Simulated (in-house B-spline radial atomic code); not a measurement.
## RPA and G0W0 on BLYP: Lv⁵⁺

Configuration [Rn] 5f14 6d10 7s1, highest spin, mean-field start BLYP. Computed with a B-spline radial code for spherical atoms: all electrons, scalar-relativistic (spin-free one-electron X2C), finite nucleus, each spin shell either full or empty, empty states to l = 9 with an (l + 1/2)⁻⁴ tail; G0W0 by contour deformation at full frequency.

The configuration is carried over from the isoelectronic series.

Without the two-electron picture change, the correlation of inner shells comes somewhat too large for so heavy an element.

Command:
```bash
python run_gw.py task.json out
```
Settings (radii: box in bohr, nucleus in fm):
```
Z                        116
electrons                111
configuration            [Rn] 5f14 6d10 7s1
hamiltonian              x2c
method                   b88,lyp
lmax                     9
rms_radius               6.12259
spin_polarised           True
box_radius               10.43
intervals                66
```

Run time, properties included: 24 s on 1 thread of Arm Neoverse N1, on a shared host.

Energies (hartree):

```json
{"term": "mean-field total", "value": "-51794.36338"}
{"term": "Hartree-Fock functional on these orbitals", "value": "-51771.96966"}
{"term": "direct second order", "value": "-12.566"}
{"term": "second-order exchange", "value": "3.007"}
{"term": "SOSEX correction", "value": "2.8612"}
```

Q: What is the RPA correlation energy, and what remains with SOSEX?

A: RPA gives -11.149 hartree (-2.73 eV per electron); RPA + SOSEX gives -8.2873, and the second-order doubles -9.5585 hartree (no singles). RPA lacks exchange-type terms and so overcorrelates at short range.

Quasi-particle levels (eV):

```
  level  occupied  mean field  Σx - vxc     Σc  QP weight    G0W0
  7s up       yes      -68.84     -4.79      ?          ?       ?
7s down        no      -68.01      7.83  -2.92      0.958  -63.10
```

G0W0 = mean field + (Σx - vxc) + Σc, with Σc (partial-wave tail included) taken at the quasi-particle energy. Only the outer levels were computed. Levels of low weight are left out.

Q: Where does G0W0 put 7s up?

A: At -75.30 eV, with Σc = -1.67 eV and a quasi-particle weight of 0.940.
